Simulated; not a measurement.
Reactions of `O[SiH](O)[O][GeH3]`.

Program: an electronic-structure code. Geometries: PBE0-D4/def2-TZVP. ΔE: electronic, gas phase. CBS: MP2 limit from def2 TZ/QZ plus the TZ coupled-cluster correction, frozen cores. This one scheme is used for every species, atoms too. DFT in def2-TZVPP. B3LYP here is the variant with VWN-RPA as its local correlation; programs differ in this. Open shells (•) are unrestricted, without spin–orbit coupling. Spin–orbit coupling would lower the free atoms: a little for O, Si; clearly for Ge. For Br, Ge outer-core shells are correlated without core-valence functions, so the limit isn't a true one: a few kJ/mol of doubt a bond, and 10 to 20 or more in all where bonds break to atoms. Scalar relativity is left out up to krypton. One conformer a species, not always the lowest.

```csv
reaction,HF/CBS(def2) (kJ/mol),B2PLYP (kJ/mol),B3LYP-D4 (kJ/mol),PBE0-D4 (kJ/mol),CCSD(T)/CBS(def2) (kJ/mol)
`O[SiH](O)[O][GeH3]` → `[OH][GeH3]` + `O[Si]O`,286,260,260,267,270
`O[SiH](O)[O][GeH3]` + `C=C(F)[SiH3]` → `C=C(F)[SiH](O)O` + `[SiH3][O][GeH3]`,30,30,29,31,31
`O[SiH](O)[O][GeH3]` + `CN([SiH2]O)[SiH2]F` → `C[N]([GeH3])[SiH2]O` + `O[SiH](O)O[SiH2]F`,-23,-20,-19,-18,-22
`O[SiH](O)[O][GeH3]` + `CN[Si](F)(F)F` → `O[SiH](O)N[Si](F)(F)F` + `C[O][GeH3]`,78,69,65,64,69
`O[SiH](O)[O][GeH3]` + `O[SiH](F)S` → `O[SiH](O)S[SiH](O)F` + `[OH][GeH3]`,89,62,55,44,57
`O[SiH](O)[O][GeH3]` → Ge• + 6 H• + 3 O• + Si•,2826,3898,3915,3872,3981
`O[SiH](O)[O][GeH3]` + `Cl[SiH2]Cl` → `O[SiH](O)[SiH](Cl)Cl` + `[OH][GeH3]`,180,151,141,129,149
`O[SiH](O)[O][GeH3]` + `[AlH3]` → `O[SiH](O)[AlH2]` + `[OH][GeH3]`,191,164,160,145,163
`O[SiH](O)[O][GeH3]` + HBr → `O[SiH](O)Br` + `[OH][GeH3]`,42,31,32,21,30
`O[SiH](O)[O][GeH3]` → `[OH][GeH]([OH])[O][SiH3]`,143,139,141,140,140
```

Largest T1 diagnostic: 0.015, for `O[Si]O`.

Wall-clock times of runs on species here (2 to 14 atoms): PBE0-D4/def2-TZVPP single point (21 runs), 0.35 to 6.5 s each on 2 to 4 threads, plus one NVIDIA H100 GPU for 5 of the runs; PBE0-D4/def2-TZVP vibrational analysis (16 runs), 3.5 s to 4.2 min each on 2 to 4 threads, plus one NVIDIA H100 GPU for 2 of the runs. They ran on various AMD EPYC, Arm Neoverse and Intel Xeon processors (where recorded). Some hosts and some GPUs were shared, so the times are rough. The program was a development build.
